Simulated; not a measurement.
Z-matrix (Å, degrees):
```
O
Ge 1 1.7772
O 2 1.7640 1 110.53
H 3 0.9767 2 109.79 1 -88.40
O 2 1.7687 3 106.02 4 152.62
Ge 1 1.7773 2 133.42 3 139.55
O 6 1.7644 1 110.42 2 -135.22
H 7 0.9765 6 110.00 1 -67.18
O 6 1.7697 7 105.16 8 172.73
O 6 1.7767 7 109.48 8 52.75
Ge 10 1.7698 6 133.31 7 -143.49
O 11 1.7649 10 104.97 6 141.06
H 12 0.9765 11 109.78 10 -166.87
O 11 1.7765 12 110.31 13 73.50
Ge 14 1.7770 11 134.08 12 137.28
O 15 1.7643 14 110.11 11 -141.79
H 16 0.9768 15 109.85 14 82.43
O 15 1.7697 16 105.07 17 -158.45
Ge 18 1.7786 15 133.05 16 -144.51
O 19 1.7649 18 108.41 15 146.96
H 20 0.9765 19 109.78 18 -46.52
O 19 1.7699 20 104.96 21 -167.02
O 19 1.7764 20 110.33 21 73.33
Ge 22 1.7767 19 133.32 20 141.05
O 24 1.7644 22 109.49 19 -143.47
H 25 0.9765 24 110.00 22 52.80
O 24 1.7697 25 105.14 26 172.75
Ge 23 1.7770 19 134.07 20 137.19
O 28 1.7643 23 110.10 19 -141.70
H 29 0.9768 28 109.85 23 82.83
O 28 1.7697 29 105.10 30 -158.09
O 24 1.7773 25 110.41 26 -67.16
Ge 32 1.7773 24 133.42 25 -135.29
O 33 1.7640 32 110.53 24 139.63
H 34 0.9767 33 109.80 32 -87.86
O 33 1.7685 34 106.00 35 153.13
```
Charge 0, multiplicity 1.

Estimate the vertical ionisation energy (Delta-SCF), HOMO–LUMO gap, HOMO, dipole moment and total energy that PBE0-D3(BJ)/def2-SVP // PBE-D3(BJ)/def2-SVP returns for this input.


- vertical ionisation energy (Delta-SCF): 10.56 eV
- HOMO–LUMO gap: 7.23 eV
- HOMO: -9.31 eV
- dipole moment: 0.005 e·Å
- total energy: -493053.36 eV
